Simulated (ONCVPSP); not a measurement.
## PBEsol ONCV dataset for plutonium (Pu), non-relativistic all-electron reference.

- Element: Pu (Z = 94)
- Generator: ONCVPSP 4.0.1
- Type: optimised norm-conserving Vanderbilt (ONCV)
- Functional: PBEsol
- Relativity: non-relativistic
- Frozen core: [Xe] 4f14 5d10 6s2
- Valence charge: 14
- Reference configuration: 5f6 6p6 6d1 7s1
- Partial waves: 7s: rc 3.40 bohr, ncon 4, nbas 7, qcut 1.6 1/bohr, 2 projectors, debl 2.3 Ha; 6p: rc 2.05 bohr, ncon 4, nbas 8, qcut 4.8 1/bohr, 2 projectors, debl 2.4 Ha; 6d: rc 3.65 bohr, ncon 3, nbas 7, qcut 4.7 1/bohr, 2 projectors, debl 2.4 Ha; 5f: rc 1.30 bohr, ncon 3, nbas 8, qcut 14.1 1/bohr, 2 projectors, debl 3.6 Ha
- Local potential: polynomial inside 0.90 bohr (lpopt 5, dvloc0 0 Ha)
- Core correction: Teter function, fcfact 4.75, rcfact 1.55

All-electron outer shells of the reference configuration (PBEsol, non-relativistic, ld1.x):

| shell | level (eV) | outermost node (bohr) | outermost maximum (bohr) |
| --- | --- | --- | --- |
| 6s | -33.37 | 0.86 | 1.50 |
| 6p | -19.43 | 0.90 | 1.66 |
| 5f | -6.58 | 0.41 | 0.95 |
| 7s | -2.62 | 2.00 | 4.35 |
| 6d | -1.68 | 1.03 | 2.38 |
| 7p | -0.98 | 2.33 | 5.65 |

Question: Does this generation succeed?

Answer: No. ONCVPSP 4.0.1 stopped with "optimize: ERROR ps0norm > uunorm, code will stop": the continuity conditions at rc already need more norm inside rc than the all-electron wave has, so norm conservation cannot be met. It happened in the s channel.

Cost: the ONCVPSP run behind this lasted 1 s of wall time on one thread (processor not recorded).
